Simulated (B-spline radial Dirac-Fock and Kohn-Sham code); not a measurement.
The computed values come from a radial finite-basis atomic code: relaxed Dirac-Fock hole states (ΔSCF) with Breit and QED corrections and a finite nucleus. Free atoms and ions in their tabulated ground configurations, energies from the vacuum level.

Question: Order these levels by binding energy, lowest first.
A. Fm⁵⁺ 6s
B. Gd⁵⁺ 5s
C. Pu⁵⁺ 5d3/2
D. Au⁷⁺ 5s
E. Pb⁺ 4f5/2
F. Ce⁷⁺ 5p

Answer: F (107.2 eV), B (115.9 eV), A (132.7 eV), E (156.9 eV), C (184.7 eV), D (230.7 eV).
